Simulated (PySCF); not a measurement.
Question: Give a PBE0-D3(BJ)/def2-SVP geometry of `CC(C)=[O]->[Al]([F])([F])[F]` (Al(OCMe2)F3).

Answer: 
```xyz
14
C3H6AlF3O angstrom
Al    -0.5089   -1.0548   -1.9895
O     -0.4735   -0.9604   -0.0806
C     -0.0162   -0.0248    0.5878
C     -0.0632   -0.1108    2.0688
C      0.5727    1.1673   -0.0715
H      0.9543    0.0072    2.4743
H     -0.6512    0.7364    2.4585
H     -0.5013   -1.0612    2.3943
H     -0.1874    1.5867   -0.7531
H      1.3867    0.8161   -0.7294
H      0.9315    1.9204    0.6384
F      1.1282   -0.8818   -2.3020
F     -1.3847    0.3352   -2.3196
F     -1.2064   -2.5194   -2.3332
```

Orientation and origin are arbitrary. Atoms count from 1 in this order. Al1 (aluminium bonded to 3 F and O) is distorted tetrahedral (angles from 99.4° to 118.2°). Of the pairs four or more bonds apart, H10···F12 is among the closest relative to their van der Waals radii: 2.33 Å, 87 % of the sum of Bondi's values. O2 (oxygen bonded to Al and C) is bent (angle 125.7°).

Bonds between heavy atoms (Å): Al1–O2 1.912, Al1–F12 1.676, Al1–F13 1.676, Al1–F14 1.658, O2–C3 1.237, C3–C4 1.484, C3–C5 1.484.

Method used: PBE0-D3(BJ)/def2-SVP geometry optimisation, gas phase (PySCF 2.14.0).

No frequency check. The numbers are those of one conformer (Al1–O2–C3–C4 180°).

Timing: the PBE0-D3(BJ)/def2-SVP geometry optimisation behind this (14 atoms in its input) took 83 s on one thread of Arm Neoverse V1, with a peak memory of 0.63 GiB. The host was shared, so the time is rough.
